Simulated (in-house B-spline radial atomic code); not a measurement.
Spin-orbit splittings of orbital energies (j = l + 1/2 less j = l - 1/2) and ratios of mean radii (lower j over upper j) along the 51-electron series, configuration [Kr] 4d10 4f5. Computed with an all-electron radial atomic-structure program (B-spline basis): Dirac-Hartree-Fock, average of the configuration, finite nuclei.

For ions that NIST doesn't list, the configuration is carried over from the isoelectronic series.

| ion | Z | splitting of 4f (eV) | radius ratio of 4f | splitting of 4d (eV) | radius ratio of 4d | splitting of 3d (eV) | radius ratio of 3d |
| --- | --- | --- | --- | --- | --- | --- | --- |
| Np42+ | 93 | 15.483 | 0.98785 | 54.809 | 0.97415 | 191.15 | 0.96143 |
| Pu43+ | 94 | 16.518 | 0.98757 | 58.042 | 0.97362 | 201.05 | 0.96057 |
| Am44+ | 95 | 17.602 | 0.98729 | 61.418 | 0.97309 | 211.35 | 0.95969 |
| Cm45+ | 96 | 18.736 | 0.987 | 64.939 | 0.97255 | 222.04 | 0.9588 |
| Bk46+ | 97 | 19.923 | 0.98671 | 68.612 | 0.972 | 233.15 | 0.9579 |
| Cf47+ | 98 | 21.163 | 0.98641 | 72.44 | 0.97144 | 244.68 | 0.95698 |
| Es48+ | 99 | 22.458 | 0.98611 | 76.427 | 0.97087 | 256.64 | 0.95606 |
| Fm49+ | 100 | 23.81 | 0.98581 | 80.58 | 0.9703 | 269.05 | 0.95513 |
| Md50+ | 101 | 25.22 | 0.9855 | 84.902 | 0.96972 | 281.92 | 0.95418 |
| No51+ | 102 | 26.689 | 0.98519 | 89.397 | 0.96913 | 295.25 | 0.95322 |
| Lr52+ | 103 | 28.221 | 0.98487 | 94.072 | 0.96853 | 309.07 | 0.95226 |
| Rf53+ | 104 | 29.815 | 0.98455 | 98.931 | 0.96792 | 323.38 | 0.95128 |
| Db54+ | 105 | 31.474 | 0.98423 | 103.98 | 0.96731 | 338.2 | 0.95029 |
| Sg55+ | 106 | 33.199 | 0.9839 | 109.22 | 0.96668 | 353.54 | 0.94928 |
| Bh56+ | 107 | 34.992 | 0.98357 | 114.66 | 0.96605 | 369.4 | 0.94827 |
| Hs57+ | 108 | 36.855 | 0.98323 | 120.3 | 0.96541 | 385.81 | 0.94725 |
| Mt58+ | 109 | 38.789 | 0.98289 | 126.16 | 0.96477 | 402.78 | 0.94621 |
| Ds59+ | 110 | 40.797 | 0.98255 | 132.23 | 0.96411 | 420.32 | 0.94516 |
| Rg60+ | 111 | 42.879 | 0.9822 | 138.52 | 0.96344 | 438.44 | 0.9441 |
| Cn61+ | 112 | 45.037 | 0.98185 | 145.03 | 0.96277 | 457.16 | 0.94303 |
| Fl63+ | 114 | 49.591 | 0.98113 | 158.77 | 0.9614 | 496.45 | 0.94085 |
| Mc64+ | 115 | 51.989 | 0.98077 | 165.99 | 0.9607 | 517.04 | 0.93975 |
| Lv65+ | 116 | 54.471 | 0.9804 | 173.47 | 0.96 | 538.29 | 0.93863 |
| Ts66+ | 117 | 57.039 | 0.98003 | 181.2 | 0.95928 | 560.2 | 0.9375 |
| Og67+ | 118 | 59.693 | 0.97965 | 189.19 | 0.95856 | 582.79 | 0.93636 |

Problem. With what power of Z does the column «splitting of 3d (eV)» change over this range?

Solution. A fit of the logarithm of its size against log Z from Z = 93 to 118 has slope 4.68. An unscreened hydrogenic electron would give 4 at low Z; screening and relativity both raise the apparent power.

Cost: 25 timed runs behind this needed 0.55 to 1.1 s of wall time each (median 0.88 s), on one thread (processor not recorded).
